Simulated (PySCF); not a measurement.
Isomers C₈H₁₁N:

A. 2-isopropylpyridine (CC(C)c1ccccn1)
B. SMILES CCCc1cccnc1
C. 4-isopropylpyridine (CC(C)c1ccncc1)

Spectrum 1. ¹H NMR (400 MHz, computed): δ 8.89 (d, 2H), 7.25 (d, 2H), 2.64 (sept, 1H), 1.30 (d, 6H). ¹³C{¹H} NMR (computed): δ 163.9 (C), 156.1 (CH), 126.5 (CH), 40.1 (CH), 26.7 (CH3).

Spectrum 2. ¹H NMR (400 MHz, computed): δ 8.93 (d, 1H), 7.85 (m, 1H), 7.31 (d, 1H), 7.24 (m, 1H), 2.76 (sept, 1H), 1.41 (d, 6H). ¹³C{¹H} NMR (computed): δ 174.4 (C), 155.7 (CH), 142.5 (CH), 127.2 (CH), 125.8 (CH), 42.0 (CH), 25.8 (CH3).

Spectrum 3. ¹H NMR (400 MHz, computed): δ 8.84 (s, 1H), 8.82 (d, 1H), 7.70 (d, 1H), 7.36 (m, 1H), 2.49 (t, 2H), 1.49 (m, 2H), 1.17 (t, 3H). ¹³C{¹H} NMR (computed): δ 155.4 (CH), 153.1 (CH), 144.2 (C), 140.9 (CH), 128.2 (CH), 41.4 (CH2), 34.8 (CH2), 17.8 (CH3).

[PySCF: NMR shieldings at PBE0/pcSseg-1/GIAO; geometry: GFN2-xTB; non-relativistic Hamiltonian; gas phase; rapidly exchanging positions averaged; one conformer]

δ = σ(ref) − σ, references computed at the same level: TMS for ¹H and ¹³C. Where no couplings were computed, multiplicities follow the n + 1 count of equivalent neighbours, and m marks all less simple cases (inequivalent or close neighbours, rings, F or P nearby). Shifts are as computed. Against solution values, carbons near 30 ppm lie about +3 ppm off and those near 130 ppm about +5 ppm. Of 1211 compounds with measured shifts, 218 miss one by over three times the rms of a fit or turn the order of signals round; such compounds aren't used in these exercises.

Q: Which spectrum belongs to which compound?

A: 1–C, 2–A, 3–B.

- Spectrum 1 (C): 5 ¹³C signals; δC 156.1 is an aromatic CH next to a ring nitrogen; δC 126.5 is an aromatic CH.
- Spectrum 2 (A): 7 ¹³C signals; δC 155.7 is an aromatic CH next to a ring nitrogen; δC 127.2 is an aromatic CH.
- Spectrum 3 (B): 8 ¹³C signals; δC 155.4 is an aromatic CH next to a ring nitrogen; δC 153.1 is an aromatic CH next to a ring nitrogen.

Run times: 3 timed runs behind this (PBE0/pcSseg-1 NMR shielding; inputs of 20 atoms) took 51 to 62 s of wall time each, on one thread of Arm Neoverse N1 (where recorded). Some hosts were shared with other jobs.
